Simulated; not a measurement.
`C[SiH2][Ga]([F])[Cl]` + `O=C/C=C\O` → `[F][Ga-]1([Cl])[O]C=CC=[O+]1` + `C[SiH3]` at 700 K and 1 bar (cleavage of the Ga–Si bond).

Computed with an electronic-structure code on PBE0-D4/def2-TZVP structures; ΔE is electronic, products minus reactants. CCSD(T)/CBS is the MP2 limit (def2-TZVPP, def2-QZVPP) plus CCSD(T) − MP2 in def2-TZVPP, frozen cores. This one scheme is used for every species. For Ga outer-core shells are correlated without core-valence functions, which leaves a few kJ/mol of doubt a bond. Scalar relativity is left out up to krypton. One conformer a species, not always the lowest.

```json
{"species": "`C[SiH2][Ga]([F])[Cl]`", "CCSD(T)/CBS energy (Eh)": "-2813.76964", "H − E (kJ/mol)": "237.0", "S (J/(mol·K))": "534.5"}
{"species": "`O=C/C=C\\O`", "CCSD(T)/CBS energy (Eh)": "-266.88308", "H − E (kJ/mol)": "235.0", "S (J/(mol·K))": "375.8"}
{"species": "`[F][Ga-]1([Cl])[O]C=CC=[O+]1`", "CCSD(T)/CBS energy (Eh)": "-2749.96297", "H − E (kJ/mol)": "255.4", "S (J/(mol·K))": "535.5"}
{"species": "`C[SiH3]`", "CCSD(T)/CBS energy (Eh)": "-330.73916", "H − E (kJ/mol)": "210.8", "S (J/(mol·K))": "332.0"}
```

H − E and S are ideal-gas, rigid-rotor, harmonic terms from PBE0-D4/def2-TZVP, for one conformer and one mirror image of each species. 1 Eh = 2625.50 kJ/mol, R = 8.31446 J/(mol·K).

Task: By hand: ΔE, ΔH, ΔS and ΔG.

Result: ΔE = (-2749.96297) + (-330.73916) − (-2813.76964) − (-266.88308) = -0.04941 Eh = -129.7 kJ/mol. Δ(H − E) = 255.4 + 210.8 − 237.0 − 235.0 = -5.8, so ΔH = -135.5 kJ/mol. ΔS = 535.5 + 332.0 − 534.5 − 375.8 = -42.8 J/(mol·K). ΔG = -135.5 − 700 × (-42.8)/1000 = -105.5 kJ/mol.

Task: By hand: the equilibrium constant, and the temperature at which ΔG would vanish if ΔH and ΔS stayed fixed.

Result: log₁₀ K = −ΔG/(RT ln 10) = 7.9. ΔG = 0 at ΔH/ΔS = 3166 K, far beyond where these terms or the molecules hold.

ΔH outweighs TΔS. A doubt of 5 kJ/mol in ΔE shifts log₁₀ K by 0.4 here. Other conformers and mirror images would add mixing entropy, several J/(mol·K) or more a flexible species. Modes under 60 cm⁻¹, often nearly free rotors, make the harmonic entropy too high. These are equilibria of isolated gas molecules and say nothing of rates. Largest T1 diagnostic: 0.018 (customary marks: 0.02 for closed shells, 0.045 for open ones).

Wall times of runs on species here (8 to 11 atoms): PBE0-D4/def2-TZVPP single point (4 runs), 0.7 to 9.5 s each on 2 to 4 threads, plus one NVIDIA H100 GPU for one of the runs; CCSD(T)/def2-TZVPP single point (4 runs), 3.9 to 42 s each on 2 to 4 threads, plus one NVIDIA H100 GPU for 2 of the runs; PBE0-D4/def2-TZVP relaxation (4 runs), 2.9 to 48 s each on 2 to 4 threads, plus one NVIDIA H100 GPU for 2 of the runs; PBE0-D4/def2-TZVP vibrational analysis (4 runs), 18 s to 4.3 min each on 2 to 4 threads, plus one NVIDIA H100 GPU for 2 of the runs. They ran on AMD EPYC 7R13 or Arm Neoverse V2 (where recorded). Some hosts and some GPUs were shared with other jobs. The program was a development build.
